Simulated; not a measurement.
The numbers below are computed, except where a source is named.
All-electron atom: Th LIX in [Ar] 3d10 4s2 4p2.

Code: a radial shooting solver on a logarithmic mesh with Libxc functionals. Model: non-relativistic Kohn-Sham, LDA (Slater exchange, Perdew-Wang correlation), spin-unpolarised, spherical densities, point nucleus; relativity is left out, which matters for an element this heavy.

Energy parts (eV):
part                       energy
total                  -588623.01
kinetic                 588534.25
electron-nucleus      -1270059.97
Hartree                 100418.37
exchange-correlation     -7515.65

Orbitals (lengths in bohr, moments of r in powers of bohr):
1s: occ. 2; eigenvalue (eV) -99260.89; <1/r> 89.40; <r^4> 3.587e-07
2s: occ. 2; eigenvalue (eV) -19857.57; <1/r> 21.22; <r^4> 0.00005574
2p: occ. 6; eigenvalue (eV) -19324.10; <1/r> 21.26; <r^4> 0.00003453
3s: occ. 2; eigenvalue (eV) -7253.007; <1/r> 8.531; <r^4> 0.001642
3p: occ. 6; eigenvalue (eV) -7003.917; <1/r> 8.492; <r^4> 0.001411
3d: occ. 10; eigenvalue (eV) -6549.059; <1/r> 8.416; <r^4> 0.0008817
4s: occ. 2; eigenvalue (eV) -3675.780; <1/r> 4.420; <r^4> 0.02014
4p: occ. 2; eigenvalue (eV) -3563.558; <1/r> 4.378; <r^4> 0.01935

The highest occupied level is 4p at -3563.6 eV. Summed over all electrons, <r^2> = 0.9953 bohr^2, which gives a Langevin (diamagnetic) susceptibility term of -0.788 x 10^-6 cm^3/mol. Virial ratio -V/T = 2.00015.

Time and hardware: the calculation behind this needed 0.07 s (wall time) on one thread (processor not recorded).
